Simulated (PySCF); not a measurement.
Al₂F₂H₄, neutral, multiplicity 1. Atoms are numbered in the order given.

```xyz
8

Al     0.0000     0.0000    -1.4180
Al     0.0000     0.0000     1.4180
F      0.0000    -1.1824     0.0000
H      1.4179     0.0000    -2.1047
H     -1.4179     0.0000    -2.1047
F      0.0000     1.1824     0.0000
H      1.4179     0.0000     2.1047
H     -1.4179     0.0000     2.1047
```

Geometry optimised at r2SCAN-D4/def2-SVP. The isomer is the one that the SMILES or the coordinates give; other isomers of the formula were not compared.

All values below come from PySCF with HF/def2-TZVP.

ESP charges are fitted to the potential on shells at 1.4 to 2.0 van der Waals radii. Atomic charges (e):

```tsv
atom	ESP fit	Mulliken
Al1	0.86	0.70
Al2	0.86	0.70
F3	-0.31	-0.42
H4	-0.27	-0.14
H5	-0.27	-0.14
F6	-0.31	-0.42
H7	-0.27	-0.14
H8	-0.27	-0.14
```
